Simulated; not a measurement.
The same substitution along the group B, Al, Ga, In.

Isolated molecules relaxed with PBE0-D4/def2-TZVP; ΔE leaves out vibrations. CBS: MP2 limit from def2 TZ/QZ plus the TZ coupled-cluster correction, frozen cores. This one scheme is used for every species. Functionals use def2-TZVPP. def2 core potentials past Kr. For Ga, In, Se outer-core shells are correlated without core-valence functions, which leaves a few kJ/mol of doubt a bond. Scalar relativity is left out up to krypton. One conformer a species, not always the lowest.

| reaction | CCSD(T)/CBS(def2) (kcal/mol) |
| --- | --- |
| `CB(Cl)Cl` + `O[SiH](F)[SeH]` → `C[Se][SiH](O)F` + `ClBCl` | 14.5 |
| `[CH3][Al]([Cl])[Cl]` + `O[SiH](F)[SeH]` → `C[Se][SiH](O)F` + `[Cl][AlH][Cl]` | 13.9 |
| `[CH3][Ga]([Cl])[Cl]` + `O[SiH](F)[SeH]` → `C[Se][SiH](O)F` + `[Cl][GaH][Cl]` | ? |
| `[CH3][In]([Cl])[Cl]` + `O[SiH](F)[SeH]` → `C[Se][SiH](O)F` + `[Cl][InH][Cl]` | 10.9 |

(1) Fill in the missing values. (An estimate is asked.)

Largest T1 diagnostic: 0.013, for `[Cl][InH][Cl]`.

Answers

(1) The program gave: `[CH3][Ga]([Cl])[Cl]` + `O[SiH](F)[SeH]` → `C[Se][SiH](O)F` + `[Cl][GaH][Cl]`: +13.2 kcal/mol.

Wall-clock times of runs on species here (4 to 10 atoms): PBE0-D4/def2-TZVPP single point (10 runs), 0.9 to 3.7 s each; PBE0-D4/def2-TZVP vibrational analysis (9 runs), 11 s to 1.7 min each. They ran on 2 to 4 threads of various AMD EPYC, Arm Neoverse and Intel Xeon processors (where recorded). Some hosts were shared with other jobs. The program was a development build.
